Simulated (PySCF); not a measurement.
H₄Cl₂Ga₂, singlet, geometry from GFN2-xTB (such geometries of metal compounds can be far from the true shape). Base run: DF-BLYP/STO-3G run with PySCF.

PySCF was given this input:
```python
from pyscf import gto, scf, dft

mol = gto.Mole()
mol.atom = '''
    Ga    1.628237   -0.000363   -0.006191
    Ga   -1.628237    0.000363    0.006191
    Cl    0.000328    1.601139   -0.007613
    H     2.365932    0.005961    1.355744
    H     2.355551   -0.007014   -1.373697
    Cl   -0.000328   -1.601139    0.007613
    H    -2.355551    0.007014    1.373697
    H    -2.365932   -0.005961   -1.355744
'''
mol.basis = 'sto-3g'
mol.charge = 0
mol.spin = 0
mol.verbose = 5
mol.build()

mf = dft.RKS(mol)
mf.xc = 'blyp'
mf = mf.density_fit(auxbasis='def2-universal-jkfit')
mf.kernel()
```

Each row names what was changed in the base input (with any setting that the change needs).

```
change               basis functions       E (Eh)  HOMO (eV)  HOMO-LUMO gap (eV)  core-seconds (rough)
-------------------  ---------------  -----------  ---------  ------------------  --------------------
base                              58  -4717.08091      -0.17                0.84                    20
basis = LANL2DZ                    ?            ?          ?                   ?                     4
basis = pcseg-0                   78  -4766.87058      -7.22                5.57                    10
basis = 6-31G*                   108  -4772.11579      -6.88                5.33                    20
basis = cc-pVDZ                  110  -4772.65430      -6.82                5.35                    20
basis = pcseg-1                  110  -4772.29296      -6.98                5.38                    20
basis = cc-pV(D+d)Z              120  -4772.65610      -6.81                5.34                    20
basis = def2-SVP                 120            ?      -6.81                5.35                    20
basis = aug-pcseg-1              162  -4772.29804      -6.94                5.27                    40
basis = def2-SVPD                162  -4771.95011      -6.94                5.27                    30
basis = aug-cc-pVDZ              162  -4772.66310      -6.92                5.24                    30
basis = pcseg-2                  210            ?      -6.93                   ?                    50
basis = pc-2                     210            ?      -6.93                   ?                    40
```

Problem. What belongs in the gaps?

Solution. 
- basis = LANL2DZ, basis functions: 40
- basis = LANL2DZ, E (Eh): -36.36631
- basis = LANL2DZ, HOMO (eV): -7.19
- basis = LANL2DZ, HOMO-LUMO gap (eV): 5.65
- basis = def2-SVP, E (Eh): -4771.93508
- basis = pcseg-2, E (Eh): -4772.88568
- basis = pcseg-2, HOMO-LUMO gap (eV): 5.31
- basis = pc-2, E (Eh): -4772.89681
- basis = pc-2, HOMO-LUMO gap (eV): 5.30

Totals compare only among sets that treat the same electrons; sets with core potentials leave the core out.
